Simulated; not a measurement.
Values are calculated unless marked as measured or tabulated.
All-electron atom: Np3+ in [Rn] 5f4 (the NIST ground configuration).

Level of theory: Dirac Kohn-Sham, PBE, spin-unpolarised, spherical densities, finite nucleus; open shells fill j = l - 1/2 first; Fermi nuclear charge, rms radius 5.7436 fm (a radial shooting solver on a logarithmic mesh with Libxc functionals).

Energy parts (eV):
total: -785285.48
kinetic: 965888.98
electron-nucleus: -2028292.69
Hartree: 290383.75
exchange-correlation: -13265.51

Orbitals (lengths in bohr, moments of r in powers of bohr; <r^-3> diverges for s and p1/2; r(max) is where P^2 peaks):
orbital  occ.  eigenvalue (eV)    r(max)  <r^-3>  small-component weight
1s1/2       2        -118757.7  0.007972       -                1.30e-01
2s1/2       2        -22291.52   0.04778       -                3.08e-02
2p1/2       2        -21527.49   0.03397       -                3.10e-02
2p3/2       4        -17488.88   0.04303   36750                2.61e-02
3s1/2       2        -5664.773    0.1349       -                1.06e-02
3p1/2       2        -5311.801    0.1247       -                1.06e-02
3p3/2       4        -4378.669    0.1427    9159                9.13e-03
3d3/2       4        -3812.944    0.1097    1632                9.02e-03
3d5/2       6        -3624.680    0.1144    1248                8.66e-03
4s1/2       2        -1470.168    0.3001       -                3.86e-03
4p1/2       2        -1309.527    0.2958       -                3.76e-03
4p3/2       4        -1064.929    0.3305    2430                3.21e-03
4d3/2       4        -807.3819    0.3181   407.0                3.00e-03
4d5/2       6        -762.5252    0.3281   302.8                2.86e-03
4f5/2       6        -423.9191    0.2784   75.20                2.52e-03
4f7/2       8        -412.1201    0.2827   70.28                2.47e-03
5s1/2       2        -346.2707    0.6220       -                1.25e-03
5p1/2       2        -283.2383    0.6391       -                1.16e-03
5p3/2       4        -224.6315    0.7110   579.9                9.66e-04
5d3/2       4        -131.8874    0.7666   80.57                7.70e-04
5d5/2       6        -123.1688    0.7900   59.06                7.28e-04
5f5/2       4         -27.1958     1.010   6.712                3.36e-04
5f7/2       0         -26.2002     1.030   6.110                3.21e-04
6s1/2       2         -72.3083     1.321       -                3.07e-04
6p1/2       2         -53.8519     1.438       -                2.48e-04
6p3/2       4         -44.0149     1.628   94.13                1.92e-04

The highest occupied level is 5f5/2 at -27.196 eV. For comparison, the ionisation energy in NIST's Atomic Spectra Database is 33.8 eV (semi-empirical). In exact Kohn-Sham theory the highest level is minus the ionisation energy, but local and semilocal functionals leave it too shallow, through self-interaction and a potential that decays too fast; potentials with the right tail come closer. The density falls to 0.001 e/bohr^3 at r = 3.57 bohr. Summed over all electrons, <r^2> = 51.61 bohr^2, which gives a Langevin (diamagnetic) susceptibility term of -40.9 x 10^-6 cm^3/mol. The electron density at the nucleus is 6.755e+06 e/bohr^3.

Beside tabulated values, note that spin-unpolarised runs miss the spin-polarisation part of the exchange energy of open shells.

Cost: the calculation behind this took 0.18 s on one thread (processor not recorded).
